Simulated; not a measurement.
Reactions of CH₆BFGe, SMILES `C[BH][GeH2][F]`.

Program: an electronic-structure code. Geometries: PBE0-D4/def2-TZVP. ΔE: electronic, gas phase. CCSD(T)/CBS adds triple-zeta CCSD(T) − MP2 to the extrapolated MP2 energy (def2 sets, frozen cores). This one scheme is used for every species. Double bonds are as drawn, so ΔE can hold a change between cis and trans. DFT in def2-TZVPP. For As, Ge outer-core shells are correlated without core-valence functions, which leaves a few kJ/mol of doubt a bond. Scalar relativity is left out up to krypton. Each species was taken in one conformer, which may not be the lowest.

```tsv
reaction	ωB97X-V (eV)	MP2/CBS(def2) (eV)	PBE-D4 (eV)
`C[BH][GeH2][F]` + `[SiH3]S` → `CBS[SiH3]` + `[F][GeH3]`	-1.03	-1.11	-1.04
`C[BH][GeH2][F]` + `B/C=C(/O)F` → `F[BH][GeH2][F]` + `B/C=C(\C)O`	-1.47	-1.63	-1.46
`C[BH][GeH2][F]` + `Cl[CH2][GeH3]` → `[F][GeH2][CH2][GeH3]` + `CBCl`	-1.89	-2.04	-1.82
`C[BH][GeH2][F]` + `O[AsH][SiH3]` → `CO[AsH][SiH3]` + `[BH2][GeH2][F]`	1.04	1.13	1.13
`C[BH][GeH2][F]` + `[SH][GeH3]` → `CB[S][GeH3]` + `[F][GeH3]`	-1.05	-1.14	-1.07
`C[BH][GeH2][F]` + `N[SiH2]C(O)F` → `O[CH](F)[GeH2][F]` + `CB[SiH2]N`	0.37	0.41	0.39
`C[BH][GeH2][F]` + `COC(C)=O` → `CBOC(C)=O` + `[CH3][GeH2][F]`	-2.06	-2.21	-1.98
`C[BH][GeH2][F]` + `C=CO[SiH2][SiH3]` → `C[BH][GeH2][SiH3]` + `C=CO[SiH2]F`	-1.22	-1.44	-1.20
`C[BH][GeH2][F]` + HCl → `[F][GeH2][Cl]` + `BC`	-0.88	-0.89	-0.76
`C[BH][GeH2][F]` + `[F][AlH][O][SiH3]` → `C[BH][GeH3]` + `[F][Al]([F])[O][SiH3]`	-1.13	-1.30	-1.14
```

**Question.** Give the CCSD(T)/CBS values in the same order. (An estimate is asked.)

**Answer.** The calculation gave: -1.03, -1.58, -1.94, 1.09, -1.06, 0.39, -2.12, -1.37, -0.82, -1.27 eV.

Largest T1 diagnostic: 0.014, for `CBOC(C)=O`.

Wall times of runs on species here (2 to 13 atoms): PBE-D4/def2-TZVPP single point (30 runs), 0.25 to 13 s each; PBE0-D4/def2-TZVP vibrational analysis (22 runs), 1.5 s to 13 min each. They ran on 2 to 4 threads of various AMD EPYC, Arm Neoverse and Intel Xeon processors (where recorded). Some hosts were shared, so the times are rough. The program was a development build.
